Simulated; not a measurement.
C₃H₅BO, SMILES `C=C1CBO1`. Charge 0, multiplicity 1.

| atom | x (Å) | y (Å) | z (Å) |
| --- | --- | --- | --- |
| C1 | 0.113 | -1.753 | 0.031 |
| C2 | -0.030 | -0.453 | -0.129 |
| C3 | 0.231 | 0.817 | 0.641 |
| B4 | -0.379 | 1.411 | -0.691 |
| O5 | -0.558 | 0.172 | -1.269 |
| H6 | -0.184 | -2.446 | -0.746 |
| H7 | 0.532 | -2.138 | 0.950 |
| H8 | 1.282 | 1.019 | 0.856 |
| H9 | -0.347 | 0.926 | 1.561 |
| H10 | -0.660 | 2.447 | -1.205 |

(1) What are the harmonic wavenumbers in cm⁻¹ at PBE0-D4/def2-TZVP (finite differences of forces, unscaled)? (Estimate.)

(2) Is this a minimum?

(3) Give the ideal-gas thermochemistry at 298.15 K and 1 bar (rigid rotor, harmonic oscillator; point group Cs, symmetry number 1).

Answers

(1) The program gave: 158, 376, 452, 634, 719, 746, 822, 866, 889, 946, 962, 1059, 1085, 1122, 1180, 1327, 1397, 1421, 1778, 2687, 3093, 3142, 3183, 3280.

(2) Yes, all 24 modes are real.

(3) Zero-point energy 199.3 kJ/mol; H(298) − E = 214.4 kJ/mol; entropy 291.3 J/(mol·K), of which translation 161.5, rotation 103.2, vibration 26.7; G(298) − E = 127.6 kJ/mol.

Wall-clock times of runs on this molecule (10 atoms): PBE0-D4/def2-TZVP relaxation, 34 s; PBE0-D4/def2-TZVP vibrational analysis, 2.7 min. They ran on 2 threads of Arm Neoverse V2. The hosts were shared with other jobs. The program was a development build.
